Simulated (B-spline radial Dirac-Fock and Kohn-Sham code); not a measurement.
Bk³⁺: non-radiative channels of the N1 vacancy

System: Bk³⁺, configuration 1s2 2s2 2p6 3s2 3p6 3d10 4s2 4p6 4d10 4f14 5s2 5p6 5d10 5f8 6s2 6p6.

Method: a relativistic independent-particle model: LDA orbitals of the hole state, radiative multipoles to third order, Auger rates from the Coulomb interaction with a continuum orbital, Dirac-Fock energies. Computed with a radial finite-basis atomic code. Kinetic energies are configuration averages from the vacuum level; the two-hole energies are estimated from single-hole states.

| transition | kinetic energy (eV) | width (meV) | share (%) |
| --- | --- | --- | --- |
| N1-N2O5 | 5.78 | 2120 | 15.2 |
| N1-N3O1 | 33.10 | 799 | 5.7 |
| N1-N2P1 | 79.04 | 202 | 1.4 |
| N1-N2P2 | 105.6 | 169 | 1.2 |
| N1-N3O2 | 110.6 | 994 | 7.1 |
| N1-N2P3 | 120.2 | 225 | 1.6 |
| N1-N2O6 | 131.2 | 541 | 3.9 |
| N1-N2O7 | 132.8 | 594 | 4.3 |
| N1-N3O3 | 190.9 | 788 | 5.6 |
| N1-N3O4 | 307.4 | 667 | 4.8 |
| N1-N3O5 | 319.8 | 828 | 5.9 |
| N1-N4O1 | 327.8 | 340 | 2.4 |
| N1-N5O1 | 384.5 | 470 | 3.4 |
| N1-N3P1 | 392.8 | 154 | 1.1 |
| N1-N3P2 | 419.2 | 161 | 1.2 |
| N1-N3P3 | 434.1 | 125 | 0.9 |
| N1-N5O2 | 462.2 | 180 | 1.3 |
| N1-N6N6 | 652.9 | 178 | 1.3 |
| N1-N6N7 | 666.8 | 329 | 2.4 |
| N1-N7N7 | 682.9 | 291 | 2.1 |
| N1-N6O1 | 774.6 | 405 | 2.9 |
| N1-N7O1 | 789.5 | 523 | 3.7 |
| N1-N6O3 | 932.2 | 282 | 2.0 |
| N1-N7O3 | 947.2 | 281 | 2.0 |

Coster-Kronig rates are the weakest part of this model and often come out 1.5 to 2.5 times too large. Channels within a few eV of threshold rest on estimated energies and may be closed in reality. The listed channels hold 84 % of the non-radiative rate. Summed by principal shells, of 13.9 eV in all: NNO 77.9 %, NNP 10.1 %, NNN 8.1 %, NOO 3.2 %, NOP 0.6 %.
